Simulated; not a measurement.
Input:

Input:
```yaml
crystal:
  periodic: [false, false, false]
  atoms:
    - {symbol: Cl, position_ang: [-0.00000000, -0.00000000, -2.25495647]}
    - {symbol: I, position_ang: [0.00000000, 0.00000000, 0.72328792]}
basis:
  gaussian:
    orbitals: def2-TZVPD
hamiltonian:
  xc: {name: r2SCANh}
total_charge: -1
magnetization: {spin_polarized: true, initial_magnetization: 1}
output: {forces: true}
```

Q: Predict the final energy.

A: -758.08651 Eh (r2SCANh/def2-TZVPD). The basis has 105 functions.
